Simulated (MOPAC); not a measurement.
MOPAC input (AM1):

```
AM1 FORCE THERMO(298,298) PRECISE LET CHARGE=1 GEO-OK AUX(PRECISION=9) THREADS=1
ClMoO2

Mo    0.29901409 1    0.12210688 1    0.41775729 1
O     1.37976930 1   -0.79175635 1   -0.39269010 1
O    -0.53969873 1   -1.11268917 1    1.07492534 1
Cl   -1.06708455 1    0.66384382 1   -1.25039658 1
```

From the last part of the output:

```
    Cl    4   4.719750   0.577111   0.577109   5.162507

          HEAT OF FORMATION =     141.753238 KCALS/MOLE

          ZERO POINT ENERGY       5.915 KCAL/MOL

           NORMAL COORDINATE ANALYSIS (Total motion = 1 Angstrom)

   Root No.       1         2         3         4         5         6

                 1 A"      1 A'      2 A'      3 A'      2 A"      4 A'

                 270.5     287.6     444.3     575.2    1232.5    1327.3

           1    0.0531   -0.0325   -0.0573    0.0478   -0.0828   -0.0650
           2   -0.0472   -0.0365   -0.0644    0.0538    0.0736   -0.0731
           3    0.0000   -0.1047   -0.0173   -0.2161   -0.0000   -0.0031
           4    0.0529   -0.0322   -0.0575    0.0284    0.4446    0.4465
           5    0.0718   -0.0274    0.4236   -0.0708    0.0000   -0.0008
           6   -0.3612    0.3529   -0.0080   -0.0122   -0.0002   -0.0004
           7   -0.0651   -0.0234    0.4275   -0.0736    0.0519   -0.0530
           8   -0.0609   -0.0352   -0.0077    0.0199   -0.4415    0.4433
           9    0.3612    0.3529   -0.0080   -0.0122    0.0002   -0.0004
          10   -0.1382    0.1130   -0.0120   -0.1090   -0.0001   -0.0017
          11    0.1229    0.1270   -0.0135   -0.1225    0.0001   -0.0019
          12   -0.0000   -0.0351    0.0540    0.5957    0.0000    0.0089

           MASS-WEIGHTED COORDINATE ANALYSIS (NORMAL COORDINATES)

   Root No.       1         2         3         4         5         6

                 1 A"      1 A'      2 A'      3 A'      2 A"      4 A'

                 270.5     287.6     444.3     575.2    1232.5    1327.3

           1    0.2102   -0.1258   -0.2166    0.1083   -0.2960   -0.2356
           2   -0.1869   -0.1415   -0.2436    0.1218    0.2632   -0.2650
           3    0.0000   -0.4058   -0.0654   -0.4894   -0.0000   -0.0114
           4    0.0855   -0.0509   -0.0888    0.0263    0.6493    0.6610
           5    0.1160   -0.0433    0.6543   -0.0654    0.0000   -0.0012
           6   -0.5837    0.5583   -0.0124   -0.0112   -0.0002   -0.0006
           7   -0.1053   -0.0371    0.6602   -0.0681    0.0757   -0.0784
           8   -0.0984   -0.0556   -0.0118    0.0184   -0.6448    0.6563
           9    0.5837    0.5583   -0.0124   -0.0112    0.0003   -0.0006
          10   -0.3324    0.2661   -0.0275   -0.1501   -0.0001   -0.0037
          11    0.2956    0.2992   -0.0309   -0.1687    0.0001   -0.0042
          12   -0.0000   -0.0826    0.1241    0.8202    0.0000    0.0196

          DESCRIPTION OF VIBRATIONS

 VIBRATION          1    1A"         ATOM PAIR     ENERGY CONTRIBUTION    RADIAL
 FREQUENCY           270.51         Mo1 -- O 3         +37.1% ( 69.2%)      3.5%
 TRANSITION DIPOLE   0.3625         Mo1 -- O 2         +37.1% ( 69.2%)      3.5%
 TRAVEL (Ang.)       0.2010         Mo1 -- Cl4         +25.8% ( 57.8%)      0.0%
 REDUCED MASS        6.1705
 EFFECTIVE MASS     32.1017
 FORCE CONSTANT      0.2660

 VIBRATION          2    1A'         ATOM PAIR     ENERGY CONTRIBUTION    RADIAL
 FREQUENCY           287.63         Mo1 -- O 2         +40.7% ( 72.9%)      0.6%
 TRANSITION DIPOLE   1.4877         Mo1 -- O 3         +40.7% ( 72.9%)      0.6%
 TRAVEL (Ang.)       0.1707         Mo1 -- Cl4         +18.6% ( 49.2%)      5.7%
 REDUCED MASS        8.0462
 EFFECTIVE MASS     35.9024
 FORCE CONSTANT      0.3922

 VIBRATION          3    2A'         ATOM PAIR     ENERGY CONTRIBUTION    RADIAL
 FREQUENCY           444.26         Mo1 -- O 2         +41.1% ( 60.4%)      2.0%
 TRANSITION DIPOLE   0.8381         Mo1 -- O 3         +41.1% ( 60.4%)      2.0%
 TRAVEL (Ang.)       0.1445         Mo1 -- Cl4         +17.8% ( 39.7%)     10.3%
 REDUCED MASS        7.2702
 EFFECTIVE MASS     26.0684
 FORCE CONSTANT      0.8454

 VIBRATION          4    3A'         ATOM PAIR     ENERGY CONTRIBUTION    RADIAL
 FREQUENCY           575.16         Mo1 -- Cl4         +84.6% ( 99.6%)     99.9%
 TRANSITION DIPOLE   3.5017         Mo1 -- O 2          +7.7% ( 30.1%)      2.5%
 TRAVEL (Ang.)       0.0680         Mo1 -- O 3          +7.7% ( 30.1%)      2.5%
 REDUCED MASS       25.3626
 EFFECTIVE MASS     48.8841
 FORCE CONSTANT      4.9433

 VIBRATION          5    2A"         ATOM PAIR     ENERGY CONTRIBUTION    RADIAL
 FREQUENCY          1232.45         Mo1 -- O 3         +48.9% ( 74.1%)     92.8%
 TRANSITION DIPOLE   2.9262         Mo1 -- O 2         +48.9% ( 74.1%)     92.8%
 TRAVEL (Ang.)       0.0825         Mo1 -- Cl4          +2.2% ( 15.9%)      0.0%
 REDUCED MASS        8.0482
 EFFECTIVE MASS     24.1194
 FORCE CONSTANT      7.2026

 VIBRATION          6    4A'         ATOM PAIR     ENERGY CONTRIBUTION    RADIAL
 FREQUENCY          1327.32         Mo1 -- O 2         +49.1% ( 69.0%)     92.0%
 TRANSITION DIPOLE   1.4914         Mo1 -- O 3         +49.1% ( 69.0%)     92.0%
 TRAVEL (Ang.)       0.0816         Mo1 -- Cl4          +1.9% ( 13.4%)      2.9%
 REDUCED MASS        7.6267
 EFFECTIVE MASS     22.4466
 FORCE CONSTANT      7.9165

      SYMMETRY NUMBER FOR POINT-GROUP Cs  =  1

          SYSTEM IS A GROUND STATE

 ClMoO2

          MOLECULE IS NOT LINEAR

          THERE ARE  6 GENUINE VIBRATIONS IN THIS SYSTEM
          THIS THERMODYNAMICS CALCULATION IS LIMITED TO
          MOLECULES WHICH HAVE NO INTERNAL ROTATIONS

                    CALCULATED THERMODYNAMIC PROPERTIES
                                          *
   TEMP. (K)   PARTITION FUNCTION   H.O.F.    ENTHALPY  HEAT CAPACITY ENTROPY
                                   KCAL/MOL   CAL/MOLE    CAL/K/MOL  CAL/K/MOL

 298.00  VIB.     0.2216D+01                   853.6139     6.2003     4.4459
         ROT.     0.1208D+06                   888.2803     2.9808    26.2356
         INT.     0.2678D+06                  1741.8942     9.1811    30.6815
         TRA.     0.2019D+28                  1480.4672     4.9680    41.1793
         TOT.                      141.753    3222.3614    14.1491    71.8608

   *: NOTE: HEATS OF FORMATION ARE RELATIVE TO THE
            ELEMENTS IN THEIR STANDARD STATE AT 298K
              (=  Standard Enthalpy of Formation).

            Hvib:  Zero-point energy is not included.
                   frequencies of less than zero cm-1 are not included.
            Hrot = (3/2)RT
            Htra = (3/2)RT + pV = (5/2)RT

            Heat capacity is Cp, not Cv

          For more information, see: HTTP://OpenMOPAC.net/Manual/thermochemistry.html

           FORCE CONSTANT IN CARTESIAN COORDINATES (Millidynes/A)

    ATOM   CHEMICAL       X               Y               Z
   NUMBER   SYMBOL  FORCE CONSTANT  FORCE CONSTANT  FORCE CONSTANT

      1      Mo       14.050116       14.117048        5.303843
      2       O       13.315134        0.821956        0.480216
      3       O        1.019479       13.117611        0.480215
      4      Cl        0.449456        0.488514        4.738859

 **********************
 *                    *
 * JOB ENDED NORMALLY *
 *                    *
 **********************
```

The dipole moment of an ion depends on the origin.
